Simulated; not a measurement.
Reaction (substitution at a C–Zn bond): `C=C=[CH][ZnH]` + HCl → `C=C=CCl` + `[ZnH2]`

Calculated with an electronic-structure code (gas phase, PBE0-D4/def2-TZVP geometries, no zero-point term in ΔE). CCSD(T)/CBS adds triple-zeta CCSD(T) − MP2 to the extrapolated MP2 energy (def2 sets, frozen cores). This one scheme is used for every species. DFT in def2-TZVPP. B3LYP here is the variant with VWN-RPA as its local correlation; programs differ in this. Scalar relativity is left out up to krypton.

(1) Is it downhill or uphill in electronic energy at CCSD(T)/CBS, and by how much? (Best estimate.)

(2) What do these levels give: PBE0-D4, B3LYP-D4, r2SCANh-D4, PBE-QIDH, BLYP, PBE0, B3LYP, r2SCANh, RPA@PBE/def2-TZVPP, CCSD(T)/def2-SVP, HF/def2-TZVPP, MP2/def2-TZVPP? (Estimate.)

Largest T1 diagnostic among the species: 0.016.

Answers

(1) The calculation gave: Uphill: ΔE = +87.8 kJ/mol.

(2) The program gave: PBE0-D4 80.8, B3LYP-D4 78.2, r2SCANh-D4 84.5, PBE-QIDH 88.5, BLYP 74.8, PBE0 80.7, B3LYP 78.3, r2SCANh 84.4, RPA@PBE/def2-TZVPP 84.2, CCSD(T)/def2-SVP 88.9, HF/def2-TZVPP 81.6, MP2/def2-TZVPP 95.4 kJ/mol.

From PBE to PBE0 (25 % exact exchange), in def2-TZVPP and without D4, ΔE moves by +4.2 kJ/mol. Leaving LDA and LC-ωPBE aside and taking each functional with its dispersion term where it has one, the values, not all of them listed here, spread over 14.6 kJ/mol, from revPBE-D4 to PBE-QIDH. In def2-TZVPP, CCSD(T) changes the Hartree–Fock value by +6.1 kJ/mol (the triples alone add −0.0 kJ/mol) and MP2 by +13.9 kJ/mol.

Wall-clock times of runs on species here (2 to 8 atoms): CCSD(T)/def2-SVP single point (2 runs), 0.1 to 1.3 s each; PBE0-D4/def2-TZVPP single point (4 runs), 0.2 to 3.7 s each; r2SCANh-D4/def2-TZVPP single point (4 runs), 0.6 to 5.5 s each; PBE0-D4/def2-TZVP vibrational analysis (4 runs), 1.5 s to 2.4 min each. They ran on 2 threads of AMD EPYC 7B13 or AMD EPYC 9R14 (where recorded). Some hosts were shared, so the times are rough. The program was a development build.
